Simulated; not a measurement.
Results of a calculation; reference values are marked as such.
Fr2+, 85 electrons, occupied as [Hg] 6p5. Code: a radial shooting solver on a logarithmic mesh with Libxc functionals. Model: Dirac Kohn-Sham, BLYP, spin-unpolarised, spherical densities, finite nucleus; open shells are shared between the two j in proportion to 2j + 1; Fermi nuclear charge, rms radius 5.6951 fm.

Unscreened Slater integrals over Kohn-Sham orbitals (eV). Large and small components are both included.

integral,value
"F0(6p3/2,6p3/2)",10.996
"F2(6p3/2,6p3/2)",6.0094
"F0(6p3/2,6p1/2)",11.593
"G2(6p3/2,6p1/2)",6.0730
"F0(6p3/2,6s1/2)",12.180
"G1(6p3/2,6s1/2)",7.2508
"F0(6p3/2,5d5/2)",13.495
"F2(6p3/2,5d5/2)",4.3199
"G1(6p3/2,5d5/2)",1.3605
"G3(6p3/2,5d5/2)",1.2606
"F0(6p1/2,6p1/2)",12.345
"F0(6p1/2,6s1/2)",13.109
"G1(6p1/2,6s1/2)",8.9042
"F0(6p1/2,5d5/2)",14.907
"G3(6p1/2,5d5/2)",1.9236
"F0(6s1/2,6s1/2)",14.082
"F0(6s1/2,5d5/2)",16.571
"G2(6s1/2,5d5/2)",3.2186
"F0(5d5/2,5d5/2)",23.384
"F2(5d5/2,5d5/2)",12.360
"F4(5d5/2,5d5/2)",8.3570

Run time: the run behind this took 0.22 s of wall time on one thread (processor not recorded).
